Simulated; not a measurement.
All-electron atom: Md3+ in [Rn] 5f9.5 7p2.5 (fractional occupations, a model configuration). Method: scalar-relativistic Kohn-Sham, PBE, spin-unpolarised, spherical densities, finite nucleus; Fermi nuclear charge, rms radius 5.89 fm (estimated from 0.836 A^(1/3) + 0.57 fm); computed with a radial shooting solver on a logarithmic mesh with Libxc functionals.

X-ray form factor f0, the Fourier transform of the density (f0(0) = 98):

sin(theta)/lambda (1/angstrom),f0 (electrons)
0.05,96.770
0.1,93.620
0.15,89.583
0.2,85.312
0.25,80.979
0.3,76.622
0.4,68.270
0.5,61.102
0.6,55.253
0.8,46.313
1,39.648
1.25,33.307
1.5,28.280
2,20.625

The calculation behind this took 0.22 s on one thread (processor not recorded).
